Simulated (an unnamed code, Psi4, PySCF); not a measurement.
diethyl ether (C4H10O), singlet, at a GFN2-xTB geometry. Base run: CCSD(T)/STO-3G run with PySCF.

The PySCF input:
```python
from pyscf import gto, scf, cc

mol = gto.Mole()
mol.atom = '''
    C     2.310993    0.429477   -0.101282
    C     0.806769    0.652775   -0.113293
    O     0.180120   -0.517695    0.366001
    C    -1.200705   -0.396782    0.609424
    C    -2.054427   -0.300458   -0.654687
    H     2.645654    0.214595    0.909714
    H     2.560890   -0.417470   -0.733897
    H     2.822100    1.315147   -0.468628
    H     0.541827    1.506769    0.531197
    H     0.472670    0.881418   -1.136113
    H    -1.394038    0.475801    1.254009
    H    -1.463539   -1.303290    1.161448
    H    -3.105742   -0.361442   -0.387101
    H    -1.812346   -1.120138   -1.326558
    H    -1.884219    0.640103   -1.173059
'''
mol.basis = 'sto-3g'
mol.charge = 0
mol.spin = 0
mol.verbose = 4
mol.build()

mf = scf.RHF(mol)
mf.kernel()

mycc = cc.CCSD(mf)
mycc.kernel()
et = mycc.ccsd_t()
print('E(CCSD(T)) = %.10f' % (mycc.e_tot + et))
```

The same geometry, method and basis name were run in the unnamed code and Psi4 and PySCF, at each program's defaults and at the settings that a row names. The base is PySCF at its defaults. Differences at the defaults can come from grids, fitting, cores and function types together.

```tsv
code and settings	ΔE vs base (µEh)	basis functions	E (Eh)	SCF cycles
PySCF, defaults (exact integrals, spherical functions, all electrons correlated)	0.0	35	-229.61877	8
Psi4, defaults (exact integrals, spherical functions, all electrons correlated)	0.1	35	-229.61877	10
unnamed code, defaults (factorised integrals, spherical functions, frozen core)	1838	35	-229.61693	-
PySCF, frozen core	1817	35	-229.61695	8
Psi4, exact integrals, spherical functions, frozen core	1817	35	-229.61695	10
unnamed code, high accuracy, frozen core	1817	35	-229.61695	-
```
